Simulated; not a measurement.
Consider the formal exchange of groups at a Zn–C bond: `[OH][Zn][CH2]Cl` + `COC(F)[SeH]` → `[OH][Zn][SeH]` + `COC(F)CCl`.

Isolated molecules relaxed with PBE0-D4/def2-TZVP; ΔE leaves out vibrations. CCSD(T)/CBS is the MP2 limit (def2-TZVPP, def2-QZVPP) plus CCSD(T) − MP2 in def2-TZVPP, frozen cores. DFT in def2-TZVPP. For Se outer-core shells are correlated without core-valence functions, which leaves a few kJ/mol of doubt a bond. Scalar relativity is left out up to krypton. Each species was taken in one conformer, which may not be the lowest.

CCSD(T)/CBS gives -1.72 eV.

Problem. Another level gave -1.63 eV. Which?
A. HF/def2-TZVPP
B. PBE-D4/def2-TZVPP
C. SCS-MP2/def2-TZVPP
D. ωB97X-V/def2-TZVPP

Solution. C. SCS-MP2/def2-TZVPP -1.63, PBE-D4 -1.52, ωB97X-V -1.67, HF/def2-TZVPP -2.00 eV.

Largest T1 diagnostic among the species: 0.015.

In def2-TZVPP, CCSD(T) changes the Hartree–Fock value by +0.36 eV (the triples alone add +0.05 eV) and MP2 by +0.38 eV. From PBE to PBE0 (25 % exact exchange), in def2-TZVPP and without D4, ΔE moves by −0.15 eV.

Wall times of runs on species here (5 to 12 atoms): PBE-D4/def2-TZVPP single point (4 runs), 2.8 to 3.6 s each on 2 to 4 threads; CCSD(T)/def2-TZVPP single point (2 runs), 3.9 to 6.1 min each on 4 threads. They ran on Arm Neoverse V1 or Arm Neoverse V2. The hosts were shared, and the program was a development build.
